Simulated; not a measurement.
Reactions of C2H5NZn, SMILES `[CH3][Zn][CH]=N`.

Program: an electronic-structure code. Geometries: PBE0-D4/def2-TZVP. ΔE: electronic, gas phase. CCSD(T)/CBS adds triple-zeta CCSD(T) − MP2 to the extrapolated MP2 energy (def2 sets, frozen cores). This one scheme is used for every species. DFT in def2-TZVPP. For Se outer-core shells are correlated without core-valence functions, which leaves a few kJ/mol of doubt a bond. Scalar relativity is left out up to krypton. One conformer a species, not always the lowest.

| reaction | r2SCAN-D4 (kJ/mol) | CCSD(T)/CBS(def2) (kJ/mol) |
| --- | --- | --- |
| `[CH3][Zn][CH]=N` + `FC(F)(F)[SeH]` → `[CH3][Zn][Se]C(F)(F)F` + `C=N` | -144 | -152 |
| `[CH3][Zn][CH]=N` + `NBCl` → `N=CNBCl` + `[CH3][ZnH]` | 1 | 12 |
| `[CH3][Zn][CH]=N` + PH₃ → `[CH3][Zn][PH2]` + `C=N` | -78 | -80 |
| `[CH3][Zn][CH]=N` + `[SiH3]S` → `[CH3][Zn][S][SiH3]` + `C=N` | -135 | -140 |

Largest T1 diagnostic: 0.015, for `[CH3][Zn][CH]=N`.

Wall-clock times of runs on species here: PBE0-D4/def2-TZVP vibrational analysis (10 runs), 8.5 s to 3.2 min each. They ran on 2 to 4 threads of various Arm Neoverse and Intel Xeon processors (where recorded), plus one NVIDIA H100 GPU for one of the runs. Some shared hosts and GPUs; development build.
